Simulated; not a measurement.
Results of a calculation; reference values are marked as such.
Cf I, configuration [Xe] 4f14 5d10 5f10 6s1.75 6p6 7s2 7p0.25 (fractional occupations, a model configuration).

Code: a radial shooting solver on a logarithmic mesh with Libxc functionals. Model: scalar-relativistic Kohn-Sham, RPBE, spin-unpolarised, spherical densities, point nucleus.

Energy parts (Ry):
total: -65892.2080
kinetic: 80041.9466
electron-nucleus: -169152.0086
Hartree: 24280.0145
exchange-correlation: -1062.1606

Orbitals (lengths in bohr, moments of r in powers of bohr; <r^-3> diverges for s and p1/2; r(max) is where P^2 peaks):
| orbital | occ. | eigenvalue (Ry) | <r^-3> | <r^2> | <r> | r(max) |
|---|---|---|---|---|---|---|
| 1s | 2 | -9984.214 | - | 0.0002169 | 0.01236 | 0.007183 |
| 2s | 2 | -1913.462 | - | 0.003215 | 0.05189 | 0.04360 |
| 2p | 6 | -1548.406 | 62530 | 0.002992 | 0.04936 | 0.03807 |
| 3s | 2 | -492.7572 | - | 0.02063 | 0.1341 | 0.1240 |
| 3p | 6 | -393.0268 | 15560 | 0.02279 | 0.1401 | 0.1286 |
| 3d | 10 | -315.5721 | 1622 | 0.01909 | 0.1278 | 0.1055 |
| 4s | 2 | -130.1301 | - | 0.09393 | 0.2886 | 0.2754 |
| 4p | 6 | -97.68342 | 4230 | 0.1119 | 0.3140 | 0.2978 |
| 4d | 10 | -68.18864 | 407.1 | 0.1211 | 0.3247 | 0.3003 |
| 4f | 14 | -37.98122 | 93.35 | 0.1158 | 0.3156 | 0.2577 |
| 5s | 2 | -29.70414 | - | 0.3875 | 0.5888 | 0.5630 |
| 5p | 6 | -19.39654 | 1071 | 0.4995 | 0.6672 | 0.6297 |
| 5d | 10 | -9.42043 | 86.00 | 0.6788 | 0.7732 | 0.7037 |
| 5f | 10 | -0.41781 | 9.696 | 1.764 | 1.186 | 0.8701 |
| 6s | 1.75 | -4.25653 | - | 1.886 | 1.299 | 1.185 |
| 6p | 6 | -1.87925 | 159.6 | 3.070 | 1.648 | 1.442 |
| 6d | 0 | -0.10251 | 3.280 | 16.50 | 3.594 | 2.297 |
| 7s | 2 | -0.32754 | - | 16.85 | 3.846 | 3.232 |
| 7p | 0.25 | -0.08690 | 6.775 | 47.29 | 6.371 | 4.924 |

The highest occupied level is 7p at -1.182 eV. The configuration is held as typed, so some empty levels lie below it. The density falls to 0.001 e/bohr^3 at r = 5.14 bohr. Summed over all electrons, <r^2> = 99.54 bohr^2, which gives a Langevin (diamagnetic) susceptibility term of -78.8 x 10^-6 cm^3/mol.

The run behind this took 0.31 s of wall time on one thread (processor not recorded).
